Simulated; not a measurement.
Q: Valence configurations of Po2+. Method: Dirac Kohn-Sham, PBE, spin-unpolarised, spherical densities, point nucleus; open shells are shared between the two j in proportion to 2j + 1; computed with a radial shooting solver on a logarithmic mesh with Libxc functionals. Order these by energy: [Xe] 4f12 5d10 6s2 6p4; [Xe] 4f14 5d9.5 6s2 6p2.5; [Hg] 6p2; [Xe] 4f14 5d9 6s1 6p4; [Xe] 4f11 5d10 6s2 6p5; [Xe] 4f14 5d10 6s1 6p3; [Xe] 4f14 5d9 6s2 6p3; [Xe] 4f14 5d10 6p4; [Xe] 4f13 5d10 6s2 6p3; [Xe] 4f13.5 5d10 6s2 6p2.5.

A: From the lowest, in eV above it: [Hg] 6p2 0.000; [Xe] 4f14 5d10 6s1 6p3 12.633; [Xe] 4f14 5d9.5 6s2 6p2.5 15.396; [Xe] 4f14 5d10 6p4 25.490; [Xe] 4f14 5d9 6s2 6p3 31.619; [Xe] 4f14 5d9 6s1 6p4 45.024; [Xe] 4f13.5 5d10 6s2 6p2.5 87.135; [Xe] 4f13 5d10 6s2 6p3 179.16; [Xe] 4f12 5d10 6s2 6p4 378.20; [Xe] 4f11 5d10 6s2 6p5 597.73. NIST lists [Hg] 6p2 as the ground configuration; this level of theory agrees among the configurations tried. The energies are those of spherical spin-averaged densities, not of single terms.

Run times: 10 timed runs behind this took 0.24 to 0.26 s of wall time each (median 0.25 s), on one thread (processor not recorded).
